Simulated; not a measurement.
Isolated molecules relaxed with PBE0-D4/def2-TZVP; ΔE leaves out vibrations. CCSD(T)/CBS is the MP2 limit (def2-TZVPP, def2-QZVPP) plus CCSD(T) − MP2 in def2-TZVPP, frozen cores. One conformer a species, not always the lowest.

`FB([SiH3])C[SiH3]` + `BC(=C)C` → `CB(F)[SiH3]` + `BC(=C)C[SiH3]`  (redistribution)

```
            species  CCSD(T)/CBS(def2) energy (Eh)
`FB([SiH3])C[SiH3]`                     -745.65649
          `BC(=C)C`                     -143.12562
      `CB(F)[SiH3]`                     -455.37253
    `BC(=C)C[SiH3]`                     -433.40433
```

Problem. Work out ΔE.

Solution. ΔE = (-455.37253) + (-433.40433) − (-745.65649) − (-143.12562) = 0.00525 Eh = +3.3 kcal/mol.

Largest T1 diagnostic among the species: 0.013.

Leaving LDA and LC-ωPBE aside and taking each functional with its dispersion term where it has one, the values, not all of them listed here, spread over 0.6 kcal/mol, from BLYP-D4 to r2SCAN0-D4.

Wall-clock times of runs on species here: PBE0-D4/def2-TZVP vibrational analysis (4 runs), 2 to 3.5 min each. They ran on 2 to 4 threads of various Arm Neoverse and Intel Xeon processors (where recorded). Some shared hosts; development build.
